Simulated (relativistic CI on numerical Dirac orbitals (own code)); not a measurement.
Method of calculation: Dirac-Coulomb-Breit CI, separate exchange-only KLI orbitals for each configuration, a model potential for QED, unscaled Slater integrals (own radial code, finite nucleus).

Configuration list (outside the closed core [Ar] 3d10): 4s²4p², 4s²4p4d, 4s4p³, 4s²4d², 4s²4p4f, 4p⁴, 4s4p²4d, 4s²4f², 4s4p²4f, 4p²4d², 4s²4d4f, 4s4p4d², 4p³4d, 4p²4f², 4s4p4d4f, 4p³4f, 4s4p4f², 4s²4d5s, 4s²4p5s, 4p²4d4f, 4s²4f5s, 4s²4p5p, 4s4p4d5s, 4p³5s, 4s²4p5d, 4s4p²5s, 4s4p4f5s, 4s²4p5f, 4s²4p5g, 4p²4d5s, 4s4p²5p, 4s²5s², 4p²4f5s, 4s4p²5d, 4s²4p6s, 4s4p²5f. Levels of other configurations are missing.

At this charge energies of transitions that change n are usually good to better than 1 %, and those within a shell (Δn = 0) to a few per cent.

Outline of the computed level scheme of Rf LXXIII. Lowest level of each configuration: 4s²4p² ³P0 at 0.00 eV; 4s4p³ ³P°2 at 796.86 eV; 4s²4p4d ³F°2 at 874.48 eV; 4s4p²4d ³D1 at 1062.74 eV; 4s²4p4f ³G3 at 1288.78 eV; 4s4p²4f ³F°2 at 1478.65 eV; 4p⁴ ³P2 at 1623.09 eV.

Some strong electric-dipole decays among the lowest 45 levels: 4s²4p4d ³D°1 → 4s²4p² ³P0 (2.8e+13 s⁻¹); 4s²4p4d ³P°0 → 4s²4p² ³P1 (2.0e+13 s⁻¹); 4s²4p4d ³P°1 → 4s²4p² ³P1 (1.9e+13 s⁻¹); 4s²4p4d ³F°3 → 4s²4p² ¹D2 (1.6e+13 s⁻¹); 4s²4p4d ³D°2 → 4s²4p² ¹D2 (1.5e+13 s⁻¹); 4s4p³ ¹D°2 → 4s²4p² ¹D2 (1.4e+13 s⁻¹); 4s4p³ ³S°1 → 4s²4p² ¹D2 (1.3e+13 s⁻¹); 4p⁴ ¹S0 → 4s4p³ ¹P°1 (1.1e+13 s⁻¹).

LS names give the leading component of a level, which can be under half, so a name can repeat, a term be missing and a line seem to break the LS rules.

The run behind this took 2 s (wall time) on one thread (processor not recorded).
